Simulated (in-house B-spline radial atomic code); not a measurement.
Orbital energies and mean radii along the 103-electron series, configuration 1s2 2s2 2p6 3s2 3p6 3d10 4s2 4p6 4d10 4f14 5s2 5p6 5d10 5f14 6s2 6p6 6d3/2(3). The effective charge is n√(-2ε), a non-relativistic measure. Computed with a radial B-spline atomic code at the basis-set limit: Dirac-Hartree-Fock, jj configuration that fills j = l - 1/2 first, finite nuclei.

For ions that NIST doesn't list, the configuration is carried over from the isoelectronic series.

| ion | Z | energy of 6p3/2 (Eh) | mean radius of 6p3/2 (bohr) | energy of 5d3/2 (Eh) | mean radius of 5d3/2 (bohr) | energy of 6d3/2 (Eh) | mean radius of 6d3/2 (bohr) | effective charge of 6p3/2 |
| --- | --- | --- | --- | --- | --- | --- | --- | --- |
| Sg3+ | 106 | -2.5521 | 1.4208 | -9.582 | 0.64988 | -1.2686 | 1.9273 | 13.555 |
| Bh4+ | 107 | -3.1641 | 1.3679 | -10.616 | 0.6371 | -1.7794 | 1.7745 | 15.093 |
| Hs5+ | 108 | -3.8232 | 1.3193 | -11.717 | 0.62473 | -2.3371 | 1.6575 | 16.591 |
| Mt6+ | 109 | ? | ? | ? | ? | ? | ? | ? |
| Ds7+ | 110 | -5.2682 | 1.2332 | -14.102 | 0.60115 | -3.5799 | 1.4835 | 19.476 |
| Rg8+ | 111 | -6.0496 | 1.195 | -15.38 | 0.58994 | -4.2609 | 1.4152 | 20.87 |
| Cn9+ | 112 | -6.8685 | 1.1595 | -16.713 | 0.57908 | -4.9797 | 1.3553 | 22.238 |
| Fl11+ | 114 | ? | ? | ? | ? | ? | ? | ? |
| Mc12+ | 115 | ? | ? | ? | ? | ? | ? | ? |
| Lv13+ | 116 | -10.501 | 1.0395 | -22.56 | 0.53908 | -8.2156 | 1.1711 | 27.497 |
| Ts14+ | 117 | -11.496 | 1.0138 | -24.147 | 0.52987 | -9.1116 | 1.1346 | 28.77 |
| Og15+ | 118 | -12.525 | 0.98959 | -25.783 | 0.52094 | -10.042 | 1.1009 | 30.029 |

Q: Fill in the row of Mt6+.

A: energy of 6p3/2 (Eh): -4.5255; mean radius of 6p3/2 (bohr): 1.2745; energy of 5d3/2 (Eh): -12.88; mean radius of 5d3/2 (bohr): 0.61275; energy of 6d3/2 (Eh): -2.9381; mean radius of 6d3/2 (bohr): 1.5629; effective charge of 6p3/2: 18.051.

Q: Fill in the row of Fl11+.

A: energy of 6p3/2 (Eh): -8.6148; mean radius of 6p3/2 (bohr): 1.0956; energy of 5d3/2 (Eh): -19.535; mean radius of 5d3/2 (bohr): 0.55842; energy of 6d3/2 (Eh): -6.5269; mean radius of 6d3/2 (bohr): 1.2542; effective charge of 6p3/2: 24.905.

Q: Fill in the row of Mc12+.

A: energy of 6p3/2 (Eh): -9.5408; mean radius of 6p3/2 (bohr): 1.0667; energy of 5d3/2 (Eh): -21.023; mean radius of 5d3/2 (bohr): 0.54859; energy of 6d3/2 (Eh): -7.3539; mean radius of 6d3/2 (bohr): 1.2108; effective charge of 6p3/2: 26.21.

Q: How does the screening of 6p3/2 change?

A: Z less the effective charge goes from 92.44 at Z = 106 to 87.97 at Z = 118.

Timing: 12 timed runs behind this took 1.3 to 2.5 s of wall time each (median 1.8 s), on one thread (processor not recorded).
